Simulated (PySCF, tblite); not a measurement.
One entry of a table of gas-phase calculations, keyed by method. Lists by class give the value and the number of equivalent atoms.

```json
{
 "formula": "C7H10Cl",
 "smiles": "[CH2]C(C)(C)C#CCCl",
 "charge": 0,
 "multiplicity": 2,
 "geometry_level": "GFN2-xTB",
 "electronic_structure_code": "PySCF",
 "results": {
  "GFN2-xTB geometry": {
   "point_group": "Cs",
   "rotational_constants_GHz": [3.559, 0.674, 0.651]
  },
  "GFN2-xTB harmonic vibrations, gas phase": {
   "strongest_ir_bands_cm-1_km_per_mol_modes": [
    [533.7, 55.7, 1],
    [1197.3, 22.8, 1],
    [3036.4, 72.8, 2],
    [3041.3, 42.0, 1],
    [3043.3, 50.9, 2],
    [3176.3, 33.7, 1]
   ],
   "zpe_kcal_per_mol": 89.3
  },
  "UKS B3LYP, pcH-1 on C Cl H, non-relativistic, mean-field spin-orbit, GIAO": {
   "g_iso": 2.00245,
   "g_tensor": [2.00218, 2.0025, 2.00268],
   "s2": 0.754,
   "a_iso_by_class_MHz": [
    ["13C", 94.9, 1],
    ["13C", 83.9, 1],
    ["1H", -59.9, 2],
    ["13C", -24.0, 1],
    ["13C", 15.3, 2]
   ]
  }
 }
}
```

The rotational constants make it an asymmetric top with κ = (2B − A − C)/(A − C) = -0.98, nearer the prolate limit (−1). g_iso is shifted by about +140 ppm from the free-electron value 2.002319; the principal values span 0.0005. With B = h/(8π²I), that is 505.379 GHz u Å² over I, the principal moments of inertia are 142.0, 749.5 and 776.4 u Å² (most abundant isotopes); the inertial defect Ic − Ia − Ib is -115.1 u Å² (zero for a rigid planar frame, negative otherwise). The zero-point energy, half the sum of the 48 harmonic wavenumbers, equals 31240 cm⁻¹ or 374 kJ/mol.

 In GFN2-xTB open shells enter through the occupations alone, without spin polarisation, so single modes can be far off. Hyperfine couplings depend on the geometry, which wasn't re-optimised at a DFT level. Couplings of like nuclei are plain means over topologically equivalent atoms, as if these changed places fast (by rotation of a methyl-like group, say); in this geometry the members of some sets differ.

For the EPR job (B3LYP), on one thread, Intel Xeon Platinum 8488C (x86_64), shared host with 96 logical CPUs at a one-minute load of 32, this took 1.7 min (with the writing of density and orbital grids) and 0.99 GiB of memory at its peak.

One conformer stands for the species.
